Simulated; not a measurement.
Problem. Species: Db+. Configuration: [Rn] 5f14 6d2 7s2. All-electron calculation, scalar-relativistic Kohn-Sham, LDA (Slater exchange, Perdew-Wang correlation), spin-polarised, spherical densities, finite nucleus; open shells are filled with parallel spins first (spin-orbit coupling, left out, can overturn this in heavy ions); Fermi nuclear charge, rms radius 5.96 fm (estimated from 0.836 A^(1/3) + 0.57 fm). Program: a radial shooting solver on a logarithmic mesh with Libxc functionals. Some entries of the table are withheld. Estimate them.

orbital,occ.,eigenvalue (eV),<r> (bohr)
1s down,1,-161521.9,0.01106
1s up,1,-161521.9,0.01106
2s up,1,-31886.00,0.04638
2s down,1,-31885.97,0.04638
2p up,3,-25006.73,0.04521
2p down,3,-25006.70,0.04521
3s up,1,-8387.134,0.1203
3s down,1,-8387.121,0.1203
3p up,3,-6531.568,0.1279
3p down,3,-6531.555,0.1279
3d up,5,-5242.470,0.1173
3d down,5,-5242.447,0.1173
4s up,1,-2305.190,0.2574
4s down,1,-2305.162,0.2574
4p up,3,-1702.694,0.2837
4p down,3,-1702.666,0.2837
4d up,5,-1211.745,0.2929
4d down,5,-1211.713,0.2929
4f up,7,-731.2599,0.2806
4f down,7,-731.2301,0.2806
5s up,1,-559.7550,0.5151
5s down,1,-559.6930,0.5151
5p up,3,-362.6919,0.5892
5p down,3,-362.6350,0.5892
5d up,5,-189.9728,0.6747
5d down,5,-189.9067,0.6745
6s up,1,-93.0928,1.111
6s down,1,-92.6974,1.108
6p up,3,-46.2011,(1)
6p down,3,-45.4568,(2)
5f up,7,-32.4941,0.9003
5f down,7,-32.2752,0.8964
7s up,1,-14.0197,2.866
7s down,1,-13.1305,2.919
6d up,2,-11.3657,2.266
6d down,0,-10.3551,2.298

Solution. 
(1) 6p up <r> (bohr): 1.410
(2) 6p down <r> (bohr): 1.404

Run time: the calculation behind this needed 0.34 s (wall time) on one thread (processor not recorded).
